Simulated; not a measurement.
GaEt2Br (C₄H₁₀BrGa) was relaxed with r2SCAN-D4 (def2-SVP) in these states: charge +1 doublet, neutral singlet. The geometries follow in no particular order.

A:

```xyz
16

Ga    0.526   -0.153    0.153
C     0.044    1.460   -1.035
C     1.265    2.306   -1.249
H    -0.778    1.930   -0.470
H    -0.348    0.947   -1.929
H     0.956    3.153   -1.899
H     1.659    2.754   -0.324
H     2.074    1.784   -1.779
C    -1.210   -1.139    0.664
C    -0.869   -2.408    1.387
H    -1.705   -1.256   -0.314
H    -1.721   -0.366    1.263
H    -1.834   -2.897    1.644
H    -0.312   -3.130    0.772
H    -0.339   -2.245    2.336
Br    2.591   -0.739    0.781
```

B:

```tsv
atom	x (Å)	y (Å)	z (Å)
Ga1	-0.1469	0.0617	-0.0662
C2	-0.2401	-0.3958	1.8463
C3	-1.4962	0.0607	2.5875
H4	0.6756	0.0090	2.3174
H5	-0.1251	-1.4958	1.9007
H6	-1.4784	-0.2515	3.6454
H7	-1.6054	1.1569	2.5671
H8	-2.4096	-0.3539	2.1322
C9	1.3280	-0.1402	-1.3553
C10	1.0022	0.1949	-2.8093
H11	1.6980	-1.1780	-1.2545
H12	2.1531	0.4933	-0.9765
H13	1.8840	0.0727	-3.4610
H14	0.2041	-0.4518	-3.2071
H15	0.6483	1.2322	-2.9175
Br16	-2.0914	0.9857	-0.9492
```

Judge from the bond lengths which geometry belongs to which state (an estimate).

A is the charge +1 doublet (Ga1–C2 2.060 Å, Ga1–C9 2.061 Å, Ga1–Br16 2.236 Å); B is the neutral singlet (Ga1–C2 1.969 Å, Ga1–C9 1.969 Å, Ga1–Br16 2.327 Å).

Time and hardware: of two timed runs behind this (r2SCAN-D4/def2-SVP relaxation; inputs of 16 atoms), the shorter took 54 s of wall time and the longer 73 s, on 2 threads of AMD EPYC 7R13. Launch command: `dft run in.yaml --threads 2 --pin off --events-out ev --progress --plain --max-ram 32768MiB --backend cpu`. The hosts were shared, and the program was a development build.
